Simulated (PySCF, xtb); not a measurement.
In(H)2(Cl)(HOMe) (CH6ClInO), SMILES CO.[Cl][InH2] (of its parts, which are bonded in the computed structure), neutral, multiplicity 1.

xtb with GFN2-xTB at its own geometry gives an orbital gap of 5.51 eV and a dipole moment of 5.26 D.

Coordinates come from a PBE0-D3(BJ)/def2-SVP optimisation. The def2 effective core potentials stand for the cores of In; spin–orbit coupling is left out.

**Question.** What does M06-2X/def2-TZVP (PySCF) give? (An estimate is asked for; the answer gives what the named calculation found.)

**Answer.** gap 8.83 eV (levels -9.11 and -0.28 eV), dipole 3.86 D.
